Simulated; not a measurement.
Consider the formal exchange of groups at the Si–B bond: `BB[SiH3]` + `FC[C]1=[CH][AlH]1` → `FC[C]1=[C]([SiH3])[AlH]1` + `BB`.

Computed with an electronic-structure code on PBE0-D4/def2-TZVP structures; ΔE is electronic, products minus reactants. CBS: MP2 limit from def2 TZ/QZ plus the TZ coupled-cluster correction, frozen cores. DFT in def2-TZVPP. B3LYP here is the variant with VWN-RPA as its local correlation; programs differ in this. Each species was taken in one conformer, which may not be the lowest.

| level | ΔE (kJ/mol) | difference from CCSD(T)/CBS |
| --- | --- | --- |
| PBE-D4 | -12.3 | 12.9 |
| r2SCAN-D4 | -19.0 | 6.2 |
| B3LYP-D4 | -23.9 | 1.3 |
| ωB97M-V | -25.4 | -0.2 |
| PBE | -8.4 | 16.8 |
| PBE0 | -12.4 | 12.8 |
| CCSD(T)/def2-TZVPP | -24.5 | 0.7 |
| HF/def2-QZVPP | -29.0 | -3.8 |
| MP2/CBS(def2) | -33.8 | -8.6 |
| CCSD/CBS(def2) | -24.6 | 0.6 |
| CCSD(T)/CBS | -25.2 | 0 |

Largest T1 diagnostic among the species: 0.015.

From PBE to PBE0 (25 % exact exchange), in def2-TZVPP and without D4, ΔE moves by −4.0 kJ/mol. The D4 term adds −6.2 kJ/mol with B3LYP and −3.5 kJ/mol with PBE0; it sums over pairs of atoms, weighted by their polarisabilities, and B3LYP, whose exchange is more repulsive, gets the larger term.

CCSD(T)/CBS has its own doubt, a few kJ/mol and more with outer-core shells, so smaller differences from it don't rank the levels.

Wall times of runs on species here (6 to 12 atoms): PBE-D4/def2-TZVPP single point (4 runs), 0.8 to 5.5 s each; r2SCAN-D4/def2-TZVPP single point (4 runs), 1.4 to 8 s each; MP2/def2-QZVPP single point (4 runs), 3.2 to 48 s each; CCSD(T)/def2-TZVPP single point (4 runs), 2.3 s to 4.4 min each. They ran on 2 to 4 threads of various Arm Neoverse and Intel Xeon processors. The hosts were shared with other jobs. The program was a development build.
